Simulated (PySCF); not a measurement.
Caution: the restricted solution is unstable towards spin-unrestricted or complex orbitals, so a lower solution exists.

Cartesian coordinates (Å):
```xyz
3

C     -0.1030     0.4988     0.0000
F      0.9967    -0.1954     0.0000
H     -0.8937    -0.3035     0.0000
```
Charge 0, multiplicity 1.

Q: What is the computed total energy, LUMO and dipole moment (PBE0-D3(BJ)/def2-TZVP (PySCF))?

A: 
| Property | Result |
|---|---|
| total energy | -138.3184 Ha |
| LUMO | -2.76 eV |
| dipole moment | 0.312 e·Å |
